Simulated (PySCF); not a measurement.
C₉H₉NS.
Z-matrix (Å and degrees, PBE0-D3(BJ)/def2-SVP geometry), rows numbered from 1:
```
C 
C   1  1.5265
C   2  1.5062  1  112.62
C   3  1.4112  2  120.15  1   -86.51
C   4  1.3876  3  122.19  2   177.68
C   5  1.3964  4  118.03  3    -0.06
S   6  1.7358  5  129.77  4   179.78
C   7  1.7489  6   88.45  5  -179.81
N   8  1.2870  7  116.78  6     0.09
C   9  1.3778  8  110.62  7    -0.11
C   3  1.3907  2  120.72  1    91.05
H   1  1.1010  2  111.06  3    59.29
H   1  1.1008  2  111.24  3   179.58
H   1  1.1007  2  110.97  3   -60.08
H   2  1.1016  1  109.63  3   121.94
H   2  1.1022  1  109.49  3  -121.80
H   4  1.0935  3  118.80  2    -2.62
H   5  1.0916  4  120.73  3   179.66
H   8  1.0933  7  119.36  6  -179.91
H  11  1.0923  3  121.25  2     2.56
```

Computed with PySCF, PBE0-D3(BJ)/def2-SVP geometry optimisation, gas phase.

Masses are those of the commonest isotopes; rigid-rotor values at the optimised geometry. The values belong to one conformer with, in the numbering `[CH3:1][CH2:2][c:3]1[cH:4][cH:5][c:6]2[s:7][cH:8][n:9][c:10]2[cH:11]1`, C1–C2–C3–C4 -87°.

Q: What are A, B and C (MHz)?

A: Ia = 194.92, Ib = 859.19, Ic = 1006.18 u·Å²; 505379 MHz·u·Å²/I gives A = 2593, B = 588.2, C = 502.3 MHz.

Q: What kind of rotor is it?

A: A near-prolate asymmetric top; Ray's κ = -0.918.

Q: What does the inertial defect say?

A: Not planar: Δ = Ic − Ia − Ib = -47.92 u·Å². For a rigid frame Δ = −2 Σ m c², so Σ m c² = 23.96 u·Å² lies off the ab plane: 7.47 from hydrogen and 16.50 from heavier atoms. The atom farthest from that plane is 1.49 Å away.

Q: Give the other two planar moments, Paa and Pbb, and the rms extents of the mass along the axes.

A: Paa = Σ m a² = (Ib + Ic − Ia)/2 = 835.23 and Pbb = Σ m b² = (Ia + Ic − Ib)/2 = 170.96 u·Å². With the mass M = 163.05 u, the rms extents √(P/M) along a, b and c are 2.26, 1.02, 0.38 Å.

Q: Which types of transition are allowed, and where do some lines up to J = 3 fall?

A: The dipole components are |μa| = 0.54 D, |μb| = 1.22 D, |μc| = 0.10 D. Intensities carry the squares of the components, which stand as 0.19 : 1.00 : 0.01 (a : b : c). Some lines, for components of 0.1 D or more:

```tsv
type	branch	J(Ka,Kc)	MHz	lower level (cm⁻¹)
a	Q	3(1,2) ← 3(1,3)	516	0.278
b	R	3(0,3) ← 2(1,2)	1339	0.173
c	Q	2(1,2) ← 2(0,2)	1921	0.109
c	Q	1(1,1) ← 1(0,1)	2005	0.036
b	Q	1(1,0) ← 1(0,1)	2090	0.036
a	R	2(1,1) ← 1(1,0)	2267	0.106
b	R	1(1,1) ← 0(0,0)	3095	0.000
a	R	3(1,3) ← 2(1,2)	3141	0.173
a	R	3(0,3) ← 2(0,2)	3261	0.109
a	R	3(2,2) ← 2(2,1)	3271	0.382
a	R	3(1,2) ← 2(1,1)	3399	0.182
b	R	2(1,2) ← 1(0,1)	4100	0.036
c	R	2(1,1) ← 1(0,1)	4357	0.036
b	R	3(1,3) ← 2(0,2)	5062	0.109
c	R	3(1,2) ← 2(0,2)	5578	0.109
b	Q	2(2,1) ← 2(1,2)	6271	0.173
b	Q	3(2,2) ← 3(1,3)	6402	0.278
c	R	2(2,0) ← 1(1,0)	8283	0.106
c	R	2(2,1) ← 1(1,1)	8366	0.103
b	R	3(2,2) ← 2(1,1)	9285	0.182
c	R	3(2,1) ← 2(1,1)	9299	0.182
c	R	3(2,2) ← 2(1,2)	9543	0.173
b	R	3(2,1) ← 2(1,2)	9556	0.173
c	Q	3(3,1) ← 3(2,1)	10226	0.492
b	Q	3(3,0) ← 3(2,1)	10226	0.492
b	R	3(3,1) ← 2(2,0)	13508	0.382
c	R	3(3,0) ← 2(2,0)	13508	0.382
c	R	3(3,1) ← 2(2,1)	13511	0.382
```

No PBE0-D3(BJ)/def2-SVP frequencies stand behind this structure, so it isn't proved a minimum. These are rigid-rotor constants of the computed structure; measured ground-state constants (B0) also hold zero-point vibration. A rigid rotor knows nothing of internal rotation, which can split or shift real lines. Quadrupole hyperfine structure (14N) is left out.

Cost: about 2.4 min of CPU time on one thread; the machine was shared, so the figure is rough. These figures are those of the optimisation.
